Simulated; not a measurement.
Values are calculated unless marked as measured or tabulated.
All-electron atom: the molybdenum ion Mo35+ in [He] 2s2 2p3. Level of theory: scalar-relativistic Kohn-Sham, LDA (Slater exchange, Perdew-Wang correlation), spin-polarised, spherical densities, finite nucleus; open shells are filled with parallel spins first (spin-orbit coupling, left out, can overturn this in heavy ions); Fermi nuclear charge, rms radius 4.4091 fm (a radial shooting solver on a logarithmic mesh with Libxc functionals).

Unscreened Slater integrals over Kohn-Sham orbitals (cm^-1). They are taken over the spin-up orbitals.

\begin{tabular}{lr}
integral & value \\ \hline
F0(2p,2p) & 1579300 \\
F2(2p,2p) & 755340 \\
F0(2p,2s) & 1438000 \\
G1(2p,2s) & 808140 \\
F0(2p,1s) & 2135600 \\
G1(2p,1s) & 413460 \\
F0(2s,2s) & 1349900 \\
F0(2s,1s) & 1894900 \\
G0(2s,1s) & 190590 \\
F0(1s,1s) & 5885400 \\
\end{tabular}

Derived for the open shells (J is the average intra-shell exchange parameter used in DFT+U). 2p: J = F2/5 = 151100 cm^-1.

The calculation behind this took 0.06 s (wall time) on one thread (processor not recorded).
